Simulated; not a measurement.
All-electron atom: Ar9+ in [He] 2s1.5 2p5 3s0.5 (fractional occupations, a model configuration). All-electron calculation, Dirac Kohn-Sham, PBE, spin-unpolarised, spherical densities, point nucleus; open shells are shared between the two j in proportion to 2j + 1. Program: a radial shooting solver on a logarithmic mesh with Libxc functionals.

Normalised radial functions P(r) = r R(r) (large component), r in bohr:

r,1s1/2,2s1/2,3s1/2
0.006908,0.9261,0.2741,0.1238
0.008642,1.1208,0.3313,0.1497
0.01081,1.3459,0.3972,0.1793
0.01353,1.6005,0.4710,0.2126
0.01692,1.8803,0.5508,0.2485
0.02117,2.1756,0.6326,0.2852
0.0267,2.4802,0.7123,0.3206
0.0334,2.7475,0.7733,0.3471
0.04179,2.9547,0.8034,0.3591
0.05228,3.0625,0.7831,0.3473
0.06541,3.0321,0.6902,0.3011
0.08183,2.8359,0.5035,0.2109
0.1032,2.4558,0.1974,0.0651
0.1291,1.9541,-0.2010,-0.1213
0.1615,1.3940,-0.6656,-0.3312
0.2021,0.8690,-1.1279,-0.5219
0.2528,0.4583,-1.4924,-0.6313
0.3163,0.1964,-1.6635,-0.5912
0.3957,0.0650,-1.5876,-0.3566
0.499,0.0148,-1.2760,0.0750
0.6243,0.0023,-0.8595,0.5706
0.781,0.0002,-0.4684,0.9734
0.9771,0.0000,-0.1975,1.1208
1.222,0.0000,-0.0607,0.9654
1.529,0.0000,-0.0127,0.6243
1.929,0.0000,-0.0015,0.2822
2.413,0.0000,-0.0001,0.0882
3.019,0.0000,0.0000,0.0172

1s1/2: eigenvalue -3393.8 eV, 0 radial nodes, <r> = 0.0856 bohr, 90 % of the charge inside 0.153 bohr. 2s1/2: eigenvalue -530.19 eV, 1 radial node at r = 0.116 bohr, <r> = 0.397 bohr, 90 % of the charge inside 0.615 bohr. 3s1/2: eigenvalue -185.05 eV, 2 radial nodes at r = 0.112, 0.482 bohr, <r> = 1.05 bohr, 90 % of the charge inside 1.52 bohr.

Cost: the calculation behind this took 0.07 s (wall time) on one thread (processor not recorded).
